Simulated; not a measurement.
`CC(C)[O][Sn][OH]` + `C[CH](C)[Ga]([OH])[SH]` → `CC(C)[O][Ga]([SH])[CH](C)C` + `[OH][Sn][OH]`  (substitution at a C–O bond)

Isolated molecules relaxed with PBE0-D4/def2-TZVP; ΔE leaves out vibrations. CBS: MP2 limit from def2 TZ/QZ plus the TZ coupled-cluster correction, frozen cores. Functionals use def2-TZVPP. B3LYP here is the variant with VWN-RPA as its local correlation; programs differ in this. def2 core potentials past Kr. For Ga, Sn outer-core shells are correlated without core-valence functions, which leaves a few kJ/mol of doubt a bond. Scalar relativity is left out up to krypton. One conformer a species, not always the lowest.

(1) Is it downhill or uphill in electronic energy at CCSD(T)/CBS, and by how much? (Best estimate.)

(2) What do these levels give: ωB97X-V, B3LYP, CCSD(T)/def2-TZVPP, HF/CBS(def2), MP2/CBS(def2), CCSD/CBS(def2)? (Estimate.)

Largest T1 diagnostic among the species: 0.018.

Answers

(1) The program gave: Downhill: ΔE = -4.8 kJ/mol.

(2) The program gave: ωB97X-V -5.7, B3LYP -2.1, CCSD(T)/def2-TZVPP -7.8, HF/CBS(def2) -4.7, MP2/CBS(def2) -3.6, CCSD/CBS(def2) -4.8 kJ/mol.

Wall times of runs on species here (5 to 24 atoms): PBE0-D4/def2-TZVPP single point (4 runs), 1.4 to 9.5 s each on 2 to 4 threads, plus one NVIDIA H100 GPU for 3 of the runs; PBE0-D4/def2-TZVP vibrational analysis, 38 s on 2 threads. The processor was AMD EPYC 7R13 (where recorded). Some hosts and some GPUs were shared with other jobs. The program was a development build.
